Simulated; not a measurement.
Program: an electronic-structure code. Geometries: PBE0-D4/def2-TZVP. ΔE: electronic, gas phase. CCSD(T)/CBS adds triple-zeta CCSD(T) − MP2 to the extrapolated MP2 energy (def2 sets, frozen cores). This one scheme is used for every species. Functionals use def2-TZVPP. For Ga outer-core shells are correlated without core-valence functions, which leaves a few kJ/mol of doubt a bond. Scalar relativity is left out up to krypton. One conformer a species, not always the lowest.

`C[O][Ga]([CH3])[Cl]` + NH₃ → `[CH3][Ga]([NH2])[Cl]` + CH₃OH  (ligand exchange at a Ga–O bond)

`C[O][Ga]([CH3])[Cl]`:

Cartesian coordinates in Å:
```
C 1.640 -0.583 0.846
O 1.413 0.597 0.120
Ga -0.162 0.992 -0.600
C -1.757 -0.124 -0.495
Cl -0.104 2.873 -1.616
H 2.440 -1.163 0.373
H 1.958 -0.338 1.866
H 0.757 -1.232 0.919
H -2.078 -0.219 0.544
H -2.562 0.321 -1.078
H -1.544 -1.123 -0.878
```

NH₃:

Cartesian coordinates in Å:
```
N -0.107 0.149 -0.214
H -0.437 -0.808 -0.221
H 0.905 0.114 -0.248
H -0.360 0.544 0.683
```

`[CH3][Ga]([NH2])[Cl]`:

```xyz
9

C    -1.177    0.912    0.477
Ga   -0.017   -0.549   -0.077
N     1.718   -0.465   -0.566
Cl   -0.792   -2.562   -0.156
H    -1.580    0.705    1.470
H    -2.018    0.995   -0.214
H    -0.642    1.861    0.501
H     2.262    0.379   -0.595
H     2.245   -1.276   -0.841
```

CH₃OH:

Cartesian coordinates in Å:
```
C -0.214 -0.282 -0.041
O 0.269 1.023 -0.264
H -1.087 -0.414 -0.681
H -0.527 -0.440 0.999
H 0.522 -1.051 -0.306
H 1.038 1.163 0.292
```

| level | ΔE (kJ/mol) |
| --- | --- |
| ωB97M-V | 10.0 |
| PBE | 10.8 |
| BLYP | 13.7 |
| SCS-MP2/def2-QZVPP | 10.5 |

Task: What does CCSD(T)/CBS give? (Estimate.)

Result: Computed: +8.5 kJ/mol. The listed levels differ from it by 1.5, 2.3, 5.2, 2.0 kJ/mol.

Task: What do rigid-rotor, harmonic-oscillator terms from PBE0-D4/def2-TZVP frequencies (298.15 K, 1 bar) make of the CCSD(T)/CBS value? (An estimate is asked.)

Result: The calculation gave: ΔZPE = +1.7 kJ/mol, ΔH = +8.2 kJ/mol, ΔS = 9 J/(mol·K), ΔG = +5.4 kJ/mol. Modes under 50 cm⁻¹ make the entropy rough.

Largest T1 diagnostic among the species: 0.013.

From r2SCAN to r2SCAN0 (25 % exact exchange), in def2-TZVPP and without D4, ΔE moves by −3.7 kJ/mol. Leaving LDA and LC-ωPBE aside and taking each functional with its dispersion term where it has one, the values, not all of them listed here, spread over 9.0 kJ/mol, from PBE-QIDH to B97M-V. LDA lies −3.5 kJ/mol from PBE without D4.

CCSD(T)/CBS has its own doubt, a few kJ/mol and more with outer-core shells, so smaller differences from it don't rank the levels.

Wall times of runs on species here (4 to 11 atoms): LC-wPBE/def2-TZVPP single point (3 runs), 0.75 to 1.8 s each on 2 to 4 threads; B97M-V/def2-TZVPP single point (4 runs), 1.2 to 6 s each on 2 to 4 threads; wB97M-V/def2-TZVPP single point (4 runs), 1.9 to 7.5 s each on 2 to 4 threads; MP2/def2-QZVPP single point (2 runs), 11 to 13 s each on 4 threads; CCSD(T)/def2-TZVPP single point (4 runs), 1.6 to 85 s each on 2 to 4 threads; PBE0-D4/def2-TZVP vibrational analysis (4 runs), 7.5 to 87 s each on 2 to 4 threads. They ran on various AMD EPYC and Arm Neoverse processors (where recorded). Some hosts were shared, and the program was a development build.
